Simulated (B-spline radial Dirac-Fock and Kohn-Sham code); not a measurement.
The computed values come from a B-spline atomic structure program: Dirac-Fock energy differences between relaxed states, corrected for Breit and QED terms. Free neutral atoms.

Q: Order these X-ray lines by photon energy, lowest first.
A. Br Kα2
B. Zr Kβ1
C. Es Lα2
D. Pu Lβ3
E. Th Lγ3
F. Cm Lβ6

A: A (11876.2 eV), C (15763.8 eV), F (17278.1 eV), B (17663.4 eV), D (18539.7 eV), E (19504.0 eV).
